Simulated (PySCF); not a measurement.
Lr(79+): ionisation energy

Lr(79+) [Ar] 3d6 (5D) → Lr(80+) [Ar] 3d5 (6S), as a difference of total energies. All numbers are calculated (PySCF 2.14, the spin-free X2C one-electron Hamiltonian (Gaussian nucleus), in an uncontracted even-tempered set (16 s from 29 bohr⁻², ratio 2.5; 13 p from 37 bohr⁻², ratio 2.5; 7 d from 37 bohr⁻², ratio 2.5; 4 f from 140 bohr⁻², ratio 2.7; 3 g from 210 bohr⁻², ratio 2.7)). Correlated levels: outer shells: [Ne] frozen; virtual orbitals above 40 to 60 times the deepest correlated orbital energy dropped. The calculations carry no spin-orbit coupling.

| method | ionisation energy (eV) |
| --- | --- |
| UHF | 10839.2 |
| LDA | 10839.7 |
| PBE | 10842.6 |
| PBE0 | 10842.4 |
| r2SCAN | 10843.2 |
| PBEsol | 10840.7 |
| B97-3 | 10842.0 |
| MP2 (outer shells) | 10840.6 |
| SCS-MP2 (outer shells) | 10840.8 |

Spin-orbit coupling is strong in these open shells (close to jj coupling). The scalar numbers leave it out and a first-order estimate fails, so it can dominate the gap to the real levels.

Breit and QED terms and the two-electron picture change are absent.

For comparison: 10720 ± 140 eV (theoretical estimate listed by NIST; NIST Atomic Spectra Database, ionization energies).
